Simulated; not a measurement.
Reactions of `C[CH](C)[AlH][OH]`.

Isolated molecules relaxed with PBE0-D4/def2-TZVP; ΔE leaves out vibrations. CBS: MP2 limit from def2 TZ/QZ plus the TZ coupled-cluster correction, frozen cores. This one scheme is used for every species. Functionals use def2-TZVPP. Elements past krypton have def2 core potentials. For Cd, Ge, Mo, Sn, Te outer-core shells are correlated without core-valence functions, which leaves a few kJ/mol of doubt a bond. Scalar relativity is left out up to krypton. Each species was taken in one conformer, which may not be the lowest.

```tsv
reaction	PBE0-D4 (kcal/mol)	CCSD(T)/CBS(def2) (kcal/mol)
`C[CH](C)[AlH][OH]` + CH₄ → `[CH3][AlH][OH]` + `CCC`	-4.5	-4.6
`C[CH](C)[AlH][OH]` + `N=[CH][AlH2]` → `C[C](=N)[AlH2]` + `C[CH2][AlH][OH]`	-8.6	-7.5
`C[CH](C)[AlH][OH]` + `[O]=[Mo](=[O])([OH])[F]` → `C[O][Mo](=[O])(=[O])[F]` + `C[CH2][AlH][OH]`	7.9	8.2
`C[CH](C)[AlH][OH]` + `[OH][Cd][OH]` → `CC(C)[O][Cd][OH]` + `[OH][AlH2]`	12.0	12.0
`C[CH](C)[AlH][OH]` + `BO` → `B[O][AlH][OH]` + `CCC`	-36.9	-39.0
`C[CH](C)[AlH][OH]` + `[CH3][Al]([OH])[F]` → `CC(C)[O][Al]([CH3])[F]` + `[OH][AlH2]`	12.2	12.4
`C[CH](C)[AlH][OH]` + CH₃SH → `C[S][AlH][OH]` + `CCC`	-32.0	-32.1
`C[CH](C)[AlH][OH]` + `Cl[SiH2][SnH3]` → `[CH3][SnH2][SiH2]Cl` + `C[CH2][AlH][OH]`	-7.7	-9.4
`C[CH](C)[AlH][OH]` + `O=C(S)[TeH]` → `O=[C](S)[AlH][OH]` + `CC(C)[TeH]`	1.1	-1.5
`C[CH](C)[AlH][OH]` + `C[BH][GeH3]` → `C[B](C)[GeH3]` + `C[CH2][AlH][OH]`	-15.1	-14.4
```

Largest T1 diagnostic: 0.025, for `[O]=[Mo](=[O])([OH])[F]`.

Wall-clock times of runs on species here (5 to 17 atoms): PBE0-D4/def2-TZVPP single point (25 runs), 0.25 to 31 s each on 2 to 4 threads, plus one NVIDIA H100 GPU for 2 of the runs; PBE0-D4/def2-TZVP vibrational analysis (23 runs), 1.7 s to 3.1 min each on 2 to 4 threads, plus one NVIDIA H100 GPU for one of the runs. They ran on various AMD EPYC, Arm Neoverse and Intel Xeon processors (where recorded). Some hosts and some GPUs were shared, so the times are rough. The program was a development build.
